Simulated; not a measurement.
Program: an electronic-structure code. Geometries: PBE0-D4/def2-TZVP. ΔE: electronic, gas phase. CCSD(T)/CBS adds triple-zeta CCSD(T) − MP2 to the extrapolated MP2 energy (def2 sets, frozen cores). DFT in def2-TZVPP. HSE06 is defined as in plane-wave codes. def2 core potentials past Kr. For In, Sb outer-core shells are correlated without core-valence functions, which leaves a few kJ/mol of doubt a bond. One conformer a species, not always the lowest.

Consider the redistribution: `[SiH3][SbH2]` + `C[O][In]([OH])[O]C(C)C` → `C[O][In]([OH])[O][SiH3]` + `C[CH](C)[SbH2]`.

`[SiH3][SbH2]`:

Z-matrix (Å, degrees):
```
Si
Sb 1 2.574
H 1 1.485 2 112.8
H 1 1.487 2 108.7 3 -121.0
H 1 1.487 2 108.6 3 121.0
H 2 1.708 1 90.9 3 -46.0
H 2 1.709 1 91.0 3 45.5
```

`C[O][In]([OH])[O]C(C)C`:

Z-matrix (Å, degrees):
```
C
O 1 1.407
H 1 1.097 2 112.7
H 1 1.098 2 112.8 3 -122.2
H 1 1.095 2 108.1 3 118.9
In 2 1.974 1 122.1 3 62.8
O 6 1.974 2 119.4 1 0.3
O 6 1.977 2 117.5 1 -179.7
C 7 1.414 6 119.9 2 179.5
H 8 0.961 6 111.8 2 -0.0
C 9 1.517 7 111.4 6 62.8
C 9 1.517 7 111.4 6 -62.8
H 9 1.099 7 105.0 6 -180.0
H 11 1.097 9 110.4 7 -66.6
H 11 1.093 9 111.4 7 174.2
H 11 1.092 9 110.4 7 53.8
H 12 1.093 9 111.4 7 -174.1
H 12 1.092 9 110.4 7 -53.7
H 12 1.097 9 110.4 7 66.7
```

`C[O][In]([OH])[O][SiH3]`:

Cartesian coordinates in Å:
```
C 1.297 -0.827 -1.509
O 0.079 -1.525 -1.381
In -1.262 -0.967 -0.062
O -2.983 -1.854 0.234
O -0.892 0.613 1.075
Si 0.291 1.708 1.294
H 1.158 0.233 -1.754
H 1.859 -1.287 -2.328
H 1.915 -0.887 -0.604
H -3.480 -1.408 0.926
H 1.582 1.056 1.663
H -0.096 2.638 2.388
H 0.533 2.507 0.057
```

`C[CH](C)[SbH2]`:

Z-matrix (Å, degrees):
```
C
C 1 1.520
H 1 1.096 2 110.5
H 1 1.094 2 111.3 3 118.9
H 1 1.093 2 112.4 3 -120.2
C 2 1.517 1 112.0 3 -57.4
Sb 2 2.184 1 109.2 3 176.6
H 2 1.095 1 109.1 3 63.9
H 6 1.092 2 112.1 1 177.9
H 6 1.094 2 111.1 1 -61.6
H 6 1.097 2 110.5 1 57.5
H 7 1.712 2 94.3 1 167.8
H 7 1.713 2 93.1 1 76.3
```

CCSD(T)/CBS gives -105.0 kJ/mol.

(1) Another level gave -96.4 kJ/mol. Which?
A. MP2/def2-TZVPP
B. revPBE/def2-TZVPP
C. B97M-V/def2-TZVPP
D. HSE06-D4/def2-TZVPP

Largest T1 diagnostic among the species: 0.016.

Answers

(1) C. B97M-V -96.4, HSE06-D4 -85.8, MP2/def2-TZVPP -116.6, revPBE -78.8 kJ/mol.

From r2SCAN to r2SCAN0 (25 % exact exchange), in def2-TZVPP and without D4, ΔE moves by −4.1 kJ/mol. Leaving LDA and LC-ωPBE aside and taking each functional with its dispersion term where it has one, the values, not all of them listed here, spread over 27.9 kJ/mol, from BHLYP-D4 to PBE-D4. LDA lies +7.9 kJ/mol from PBE without D4. At CCSD(T), def2-SVP lies +29.6 kJ/mol from the extrapolated value and def2-TZVPP −0.5 kJ/mol.

CCSD(T)/CBS has its own doubt, a few kJ/mol and more with outer-core shells, so smaller differences from it don't rank the levels.

Wall times of runs on species here (7 to 19 atoms): HSE06-D4/def2-TZVPP single point, 2.1 s on 4 threads; PBE-D4/def2-TZVPP single point (4 runs), 1.6 to 19 s each on 2 to 4 threads, plus one NVIDIA H100 GPU for one of the runs; BHLYP-D4/def2-TZVPP single point (4 runs), 1.9 to 18 s each on 2 to 4 threads, plus one NVIDIA H100 GPU for one of the runs; LC-wPBE/def2-TZVPP single point (3 runs), 2.6 to 15 s each on 2 to 4 threads, plus one NVIDIA H100 GPU for one of the runs; PBE0-D4/def2-TZVP relaxation (4 runs), 11 to 38 s each on 2 to 4 threads, plus one NVIDIA H100 GPU for 2 of the runs; PBE0-D4/def2-TZVP vibrational analysis (2 runs), 92 s to 1.8 min each on 2 to 4 threads. The processor wasn't recorded. Some GPUs were shared, so the times are rough. The program was a development build.
